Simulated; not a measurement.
Reactions of H6O4SSi2 (`O[SiH2]S[Si](O)(O)O`).

Program: an electronic-structure code. Geometries: PBE0-D4/def2-TZVP. ΔE: electronic, gas phase. CBS: MP2 limit from def2 TZ/QZ plus the TZ coupled-cluster correction, frozen cores. This one scheme is used for every species. Each species was taken in one conformer, which may not be the lowest.

(1) Order these by ΔE at CCSD(T)/CBS, lowest first. (Estimate.)
A. `O[SiH2]S[Si](O)(O)O` + `O[Si](F)(Cl)Cl` → `O[SiH2]O[Si](F)(Cl)Cl` + `O[Si](O)(O)S`
B. `O[SiH2]S[Si](O)(O)O` + `F[Si](S)(Cl)Cl` → `O[SiH2]S[Si](F)(Cl)Cl` + `O[Si](O)(O)S`
C. `O[SiH2]S[Si](O)(O)O` + `C=CS` → `C=CS[Si](O)(O)O` + `O[SiH2]S`
D. `O[SiH2]S[Si](O)(O)O` + HCl → `O[Si](O)(O)Cl` + `O[SiH2]S`
E. `O[SiH2]S[Si](O)(O)O` + `[SiH3]P` → `O[SiH2]P[SiH3]` + `O[Si](O)(O)S`
F. `O[SiH2]S[Si](O)(O)O` + `O[SiH2]O` → `O[SiH2]O[Si](O)(O)O` + `O[SiH2]S`

Largest T1 diagnostic: 0.013, for `[SiH3]P`.

## Answers

(1) F (-66.0 kJ/mol), A (-50.8 kJ/mol), D (-30.5 kJ/mol), B (+2.3 kJ/mol), C (+13.6 kJ/mol), E (+50.2 kJ/mol).

Wall-clock times of runs on species here: PBE0-D4/def2-TZVP vibrational analysis (8 runs), 1.5 s to 3.1 min each. They ran on 2 to 4 threads of various AMD EPYC, Arm Neoverse and Intel Xeon processors (where recorded). Some shared hosts; development build.
